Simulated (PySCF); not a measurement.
# Telling isomers of C₅H₉NOSi apart by NMR

Theoretical values (PySCF 2.14.0 with density-fitted response routines): NMR shieldings at PBE0/pcSseg-1/GIAO, GFN2-xTB structure. Rapidly exchanging positions averaged, relativity neglected, one conformer, gas phase.

Shifts are taken against calculated references (same method and geometry level): 1H (31.72 ppm), 13C (186.93 ppm) against TMS. Where no couplings were computed, multiplicities follow the n + 1 count of equivalent neighbours, and m marks all less simple cases (inequivalent or close neighbours, rings, F or P nearby). Shifts are as computed. Against solution values, carbons near 30 ppm lie about +3 ppm off and those near 130 ppm about +5 ppm. Of 1211 compounds with measured shifts, 218 miss one by over three times the rms of a fit or turn the order of signals round; such compounds aren't used in these exercises.

(1) Tabulate the signals of `CO[C@@H]1C[C@]1([SiH3])C#N`, `C=C([SiH3])/C=N\C(C)=O`, `N#CCO[SiH]1CCC1` and their relative energies.

(2) What is the quickest way to tell C=C([SiH3])/C=N\C(C)=O from N#CCO[SiH]1CCC1?

(3) What is the quickest way to tell CO[C@@H]1C[C@]1([SiH3])C#N from N#CCO[SiH]1CCC1?

(4) What is the quickest way to tell CO[C@@H]1C[C@]1([SiH3])C#N from C=C([SiH3])/C=N\C(C)=O?

Results:

(1) 
```tsv
SMILES	carbon types	δC	δH	E rel. (kcal/mol)
CO[C@@H]1C[C@]1([SiH3])C#N	2×C 1×CH 1×CH2 1×CH3	125.3, 66.7, 60.3, 21.5, -2.9	3.96 (s, 3H), 3.74 (s, 3H), 3.11 (m, 1H), 1.49 (m, 1H), 0.94 (m, 1H)	35.2
C=C([SiH3])/C=N\C(C)=O	2×C 1×CH 1×CH2 1×CH3	180.6, 158.5, 155.2, 150.1, 28.2	7.53 (s, 1H), 6.72 (m, 1H), 6.68 (m, 1H), 4.18 (s, 3H), 2.24 (s, 3H)	20.7
N#CCO[SiH]1CCC1	1×C 4×CH2	120.8, 51.5, 22.9, 15.1	5.48 (m, 1H), 4.47 (s, 2H), 2.03 (m, 1H), 1.90 (m, 2H), 1.75 (m, 1H), 1.54 (m, 2H)	0.0
```

Energies are electronic energies at PBE0/pcSseg-1 on these geometries, without zero-point or thermal terms, each for the one conformer computed, which needn't be the lowest.

(2) Count the carbon signals: 5 against 4. The first has a C=N carbon (CH) at 158.5 ppm, the second an sp3 CH2 bonded to O, α to a nitrile at 51.5 ppm. Their most deshielded carbons lie at 180.6 and 120.8 ppm. In the proton spectra the most deshielded non-exchanging signals are 7.53 (s, 1H) and 5.48 (m, 1H).

(3) Count the carbon signals: 5 against 4. The first has a three-membered-ring carbon (CH) at 66.7 ppm, the second an sp3 CH2 bonded to O, α to a nitrile at 51.5 ppm. Their most deshielded carbons lie at 125.3 and 120.8 ppm. In the proton spectra the most deshielded non-exchanging signals are 3.96 (s, 3H) and 5.48 (m, 1H).

(4) Both give the same number of carbon signals, with the same numbers of each carbon type, so the positions decide. The first has a three-membered-ring carbon (CH) at 66.7 ppm, the second a C=N carbon (CH) at 158.5 ppm. Their most deshielded carbons lie at 125.3 and 180.6 ppm. In the proton spectra the most deshielded non-exchanging signals are 3.96 (s, 3H) and 7.53 (s, 1H).

Cost: 3 timed runs behind this (PBE0/pcSseg-1 NMR shielding; inputs of 17 atoms) took 27 to 75 s of wall time each, on one thread of various Arm Neoverse and Intel Xeon processors. The hosts were shared, so the times are rough.
